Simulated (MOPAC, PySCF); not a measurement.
B9N9, neutral singlet in the gas phase. The multiplicity was assumed; other spin states weren't computed. The geometry has D9h symmetry (within 0.05 Å) and had no frequency check at the DFT level, so a distortion to lower symmetry isn't ruled out.

Cartesian coordinates (Å):
```xyz
18

B      3.6342    -0.0049    -0.0042
N      3.6166     1.3107    -0.0051
B      2.7875     2.3323    -0.0048
N      1.9282     3.3286    -0.0043
B      0.6364     3.5780    -0.0034
N     -0.6623     3.7887    -0.0024
B     -1.8123     3.1496    -0.0003
N     -2.9427     2.4763     0.0019
B     -3.4130     1.2475     0.0031
N     -3.8464     0.0053     0.0044
B     -3.4169    -1.2384     0.0050
N     -2.9503    -2.4685     0.0056
B     -1.8218    -3.1449     0.0044
N     -0.6735    -3.7873     0.0033
B      0.6257    -3.5797     0.0016
N      1.9181    -3.3335    -0.0001
B      2.7802    -2.3396    -0.0016
N      3.6122    -1.3204    -0.0032
```
Charge 0, multiplicity 1.

All levels are single points at this geometry (PBE0-D3(BJ)/def2-SVP); Pople sets use spherical d functions. Orbital energies aren't observables, and empty levels follow the basis.

```
level                           HOMO (eV)  LUMO (eV)  gap (eV)  dipole (D)  vertical IE, Delta-SCF (eV)
------------------------------  ---------  ---------  --------  ----------  ---------------------------
B3LYP-D3(BJ)/def2-SVP in PySCF      -7.57      -1.32      6.24        0.00                         9.08
PBE-D3(BJ)/def2-SVP in PySCF        -6.67      -2.06      4.61        0.00                            –
ωB97X-D3(BJ)/def2-SVP in PySCF     -10.10       0.90     10.99        0.00                         9.94
B3LYP/6-31G* in PySCF               -7.37      -1.12      6.26        0.00                         8.91
PBE/6-31G* in PySCF                 -6.47      -1.86      4.61        0.00                            –
HF/6-31G* in PySCF                 -10.58       2.84     13.42        0.00                            –
AM1 in MOPAC                        -9.79      -1.27      8.51        0.00                            –
PM3 in MOPAC                        -8.43      -1.36      7.06        0.00                            –
PM7 in MOPAC                        -8.82      -2.41      6.41        0.00                            –
```
